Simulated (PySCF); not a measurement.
## Correlation energy of Fm⁸⁴⁺ (fermium, charge +84)

[Ne] 3s2 3p4, high-spin 3P determinant. All numbers are calculated (PySCF 2.14, the non-relativistic Hamiltonian (point nucleus), in an even-tempered Gaussian basis (16 s from 31 bohr⁻², ratio 2.5; 10 p from 40 bohr⁻², ratio 2.5; 4 d from 160 bohr⁻², ratio 2.7; 4 f from 240 bohr⁻², ratio 2.7)). Frozen: 1s2; 14 electrons correlated; the 17 highest virtual orbitals of each spin left out.

```
  level  correlation energy (mhartree)
   CCSD                        -580.80
    (T)                          -0.50
CCSD(T)                        -581.30
```

Diagnostics: T1 = 0.00026, D1 = 0.0012, largest double amplitude 0.014.

Task: Is a single reference adequate?

Result: Yes, within this model without spin-orbit coupling: T1 lies below 0.03 and no double amplitude reaches 0.07.

At this charge a non-relativistic calculation is a model, useful for the Z dependence of the correlation energy.

Spin-orbit coupling is strong in this species, so the high-spin LS determinant is a model state.
